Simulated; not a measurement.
Task: Am II, configuration [Xe] 4f14 5d10 5f7 6p6 7s1 6f2 (not the ground configuration). Calculated with a radial shooting solver on a logarithmic mesh with Libxc functionals: scalar-relativistic Kohn-Sham, XLYP, spin-unpolarised, spherical densities, finite nucleus; Fermi nuclear charge, rms radius 5.9048 fm. Some entries of the table are withheld. Estimate them.

orbital  occ.  eigenvalue (hartree)  <r> (bohr)
1s          2             -4609.888     0.01301
2s          2             -873.4420         (1)
2p          6             -717.9482     0.05131
3s          2             -223.4248      0.1409
3p          6             -180.5726      0.1459
3d         10             -145.0853      0.1329
4s          2                   (2)         (3)
4p          6             -44.60227      0.3288
4d         10             -31.11680      0.3405
4f         14             -17.05380      0.3338
5s          2             -13.80745      0.6262
5p          6              -9.40963      0.7064
5d         10              -4.93740      0.8228
6s          0              -2.66208       1.360
6p          6              -1.57883       1.657
5f          7              -0.89531       1.220
6d          0              -0.59639       2.389
7s          1              -0.58173       3.146
6f          2              -0.10990       6.300

Result: 
(1) 2s <r> (bohr): 0.05459
(2) 4s eigenvalue (hartree): -58.58902
(3) 4s <r> (bohr): 0.3041

Cost: the calculation behind this took 0.25 s of wall time on one thread (processor not recorded).
